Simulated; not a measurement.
Harmonic frequencies (cm⁻¹) at PBE0-D4/def2-TZVP from the program: 49, 54, 57, 67, 80, 96, 171, 187, 200, 233, 380, 420, 455, 556, 732, 739, 1175, 1176, 1217, 1474, 1487, 1487, 2082, 3037, 3118, 3119, 3450.

Each molecule was computed in one conformer, which needn't be the lowest.

Q: Which molecule is it?
A. `C#[C][Zr]([Cl])([Cl])[O]C`
B. `C#[C][Zr]([C]#C)([C]#C)[C]#C`
C. `C[Se][Zr]([F])([F])[Cl]`
D. `C[N](C)[Zr]([F])([F])[I]`

A: A.

Wall-clock times of runs on species here: PBE0-D4/def2-TZVP vibrational analysis (4 runs), 2.1 to 3.8 min each. They ran on one NVIDIA H100 GPU, with 2 threads of AMD EPYC 7R13 (where recorded). Some shared hosts and GPUs; development build.
